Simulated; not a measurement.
# Which isomer of BrClFGaH2Si gives these data?

These gas-phase data were calculated for one isomer of BrClFGaH2Si at B3LYP-D3(BJ)/def2-SVP (harmonic, unscaled wavenumbers; equilibrium rotational constants with average atomic masses):

| Quantity | Value |
| --- | --- |
| rotational constants | 1.975, 0.5954, 0.5071 GHz |
| all wavenumbers above 1500 cm⁻¹ | 2249, 1976 |
| dipole moment | 0.82 D (PBE0/def2-TZVPD) |

Candidates:

(1) `F[Si@H](Br)[GaH][Cl]`, a singlet
(2) `F[SiH2][Ga]([Cl])[Br]`, a singlet

Q: Assign the data to one candidate and say why.

A: Candidate (1). The band at 1976 cm⁻¹ lies where the Ga–H stretch is expected; (2) has no mode between 1700 and 2150 cm⁻¹.

The same quantities for all candidates:

|  | rotational constants (GHz) | wavenumbers above 1500 cm⁻¹ | dipole (D) | E above the lowest, B3LYP-D3(BJ)/def2-SVP (kcal/mol) |
| --- | --- | --- | --- | --- |
| (1) | 1.975, 0.5954, 0.5071 | 2249, 1976 | 0.82 | 9.6 |
| (2) | 1.718, 0.7509, 0.5258 | 2245, 2231 | 2.33 | 0.0 |

Harmonic stretches to hydrogen usually lie a few per cent above observed fundamentals. Each candidate is one conformer. Programs: an electronic-structure code.

Time and hardware: 6 timed runs behind this (inputs of 7 atoms) took 9.6 to 78 s of wall time each (median 66 s), on 2 threads of Intel Xeon 6975P-C (Granite Rapids). Launch command: `dft run input.yaml --threads 2 --pin off --max-ram 4350MiB --events-out events.jsonl --progress --plain --runs-dir runs`. The hosts were shared with other jobs. The program was a development build.
